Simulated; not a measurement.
Ionisation ladder of antimony, from Sb I to Sb XXII. Each ion is in the ground configuration listed by NIST, and IE = E(next ion) - E(this ion). Method: scalar-relativistic Kohn-Sham, BLYP, spin-polarised, spherical densities, finite nucleus; open shells are filled with parallel spins first (spin-orbit coupling, left out, can overturn this in heavy ions); Fermi nuclear charge, rms radius 4.6802 fm; computed with a radial shooting solver on a logarithmic mesh with Libxc functionals.

| species | configuration | IE, Delta-SCF (eV) | -e(HOMO) (eV) | HOMO | <r> HOMO (bohr) | IE, NIST (eV) | kind | error (eV) |
|---|---|---|---|---|---|---|---|---|
| Sb I | [Kr] 4d10 5s2 5p3 | 8.676 | 5.150 | 5p up | 2.89 | 8.608 | exp. | +0.067 |
| Sb II | [Kr] 4d10 5s2 5p2 | 16.332 | 12.371 | 5p up | 2.66 | 16.63 | exp. | -0.294 |
| Sb III | [Kr] 4d10 5s2 5p1 | 24.660 | 20.412 | 5p up | 2.49 | 25.324 | exp. | -0.664 |
| Sb IV | [Kr] 4d10 5s2 | 44.175 | 38.991 | 5s | 2.03 | 43.80 | exp. | +0.371 |
| Sb V | [Kr] 4d10 5s1 | 55.967 | 50.485 | 5s up | 1.95 | 55.0 | semi-emp. | +0.967 |
| Sb VI | [Kr] 4d10 | 99.366 | 89.486 | 4d | 1.00 | 99.51 | exp. | -0.144 |
| Sb VII | [Kr] 4d9 | 119.75 | 109.44 | 4d down | 0.977 | 117 | theory | +2.8 |
| Sb VIII | [Kr] 4d8 | 140.96 | 130.26 | 4d down | 0.953 | 139 | theory | +2.0 |
| Sb IX | [Kr] 4d7 | 162.93 | 151.86 | 4d down | 0.931 | 162 | theory | +0.9 |
| Sb X | [Kr] 4d6 | 185.59 | 174.19 | 4d down | 0.911 | 185 | theory | +0.6 |
| Sb XI | [Kr] 4d5 | 215.49 | 203.37 | 4d up | 0.886 | 214 | theory | +1.5 |
| Sb XII | [Kr] 4d4 | 240.27 | 227.82 | 4d up | 0.869 | 238 | theory | +2.3 |
| Sb XIII | [Kr] 4d3 | 265.66 | 252.92 | 4d up | 0.853 | 265 | theory | +0.7 |
| Sb XIV | [Kr] 4d2 | 291.63 | 278.62 | 4d up | 0.837 | 292 | theory | -0.4 |
| Sb XV | [Kr] 4d1 | 318.10 | 304.86 | 4d up | 0.823 | 317 | theory | +1.1 |
| Sb XVI | [Kr] | 423.64 | 409.58 | 4p | 0.762 | 420 | theory | +3.6 |
| Sb XVII | [Ar] 3d10 4s2 4p5 | 452.12 | 438.01 | 4p down | 0.753 | 447 | theory | +5.1 |
| Sb XVIII | [Ar] 3d10 4s2 4p4 | 480.66 | 466.53 | 4p down | 0.745 | 479 | theory | +1.7 |
| Sb XIX | [Ar] 3d10 4s2 4p3 | 517.81 | 502.91 | 4p up | 0.735 | 510 | theory | +7.8 |
| Sb XX | [Ar] 3d10 4s2 4p2 | 547.97 | 533.05 | 4p up | 0.727 | 552 | theory | -4.0 |
| Sb XXI | [Ar] 3d10 4s2 4p1 | 577.96 | 563.21 | 4p up | 0.720 | 584 | theory | -6.0 |
| Sb XXII | [Ar] 3d10 4s2 | 662.73 | 647.88 | 4s | 0.691 | 657 | theory | +5.7 |

Reference values: NIST Atomic Spectra Database (exp. = measured, semi-emp. = semi-empirical, theory = theoretical value adopted there). Errors are taken from the NIST values before rounding. The ionisation energy per charge of the ion left behind rises most, in proportion, at Sb VI ([Kr] 4d10), from 11.193 to 16.561 eV. Against the entries that are not theoretical the mean signed error is -0.2 % and the largest -2.6 %. Open shells are spherical and high-spin; term and fine-structure splittings are not resolved. Spin-orbit splitting is averaged out at the scalar-relativistic level.

Run times: 23 timed runs behind this took 0.16 to 0.25 s of wall time each (median 0.2 s), on one thread (processor not recorded).
